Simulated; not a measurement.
Reactions of C₂H₆FIn (`C[CH2][InH][F]`).

Isolated molecules relaxed with PBE0-D4/def2-TZVP; ΔE leaves out vibrations. CCSD(T)/CBS is the MP2 limit (def2-TZVPP, def2-QZVPP) plus CCSD(T) − MP2 in def2-TZVPP, frozen cores. This one scheme is used for every species. def2 core potentials past Kr. For In outer-core shells are correlated without core-valence functions, which leaves a few kJ/mol of doubt a bond. Each species was taken in one conformer, which may not be the lowest.

Order these by ΔE at CCSD(T)/CBS, lowest first. (Best estimate.)
A. `C[CH2][InH][F]` + `CC(C)[O][In]([Cl])[Cl]` → `CC(C)[O][InH][F]` + `C[CH2][In]([Cl])[Cl]`
B. `C[CH2][InH][F]` + `CC(N)(S)S` → `C[CH2][InH][NH2]` + `CC(F)(S)S`
C. `C[CH2][InH][F]` + `[SiH3]NP` → `CCN([SiH3])P` + `[F][InH2]`
D. `C[CH2][InH][F]` + `NCF` → `F[CH2][InH][F]` + `CCN`
E. `C[CH2][InH][F]` + `C=CC(O)=S` → `C=[CH][InH][F]` + `CCC(O)=S`
F. `C[CH2][InH][F]` + `CC(C)N` → `CC(C)[NH][InH][F]` + `CC`
G. `C[CH2][InH][F]` + `O[SiH](O)[SiH2][SiH3]` → `C[CH2][InH][OH]` + `O[SiH](F)[SiH2][SiH3]`

F (-0.44 eV), A (-0.15 eV), G (+0.01 eV), E (+0.27 eV), C (+0.50 eV), D (+0.63 eV), B (+0.80 eV).

Largest T1 diagnostic: 0.018, for `C=CC(O)=S`.

Wall-clock times of runs on species here: PBE0-D4/def2-TZVP vibrational analysis (14 runs), 18 s to 4.8 min each. They ran on 2 to 4 threads of various AMD EPYC, Arm Neoverse and Intel Xeon processors (where recorded), plus one NVIDIA H100 GPU for one of the runs. Some shared hosts and GPUs; development build.
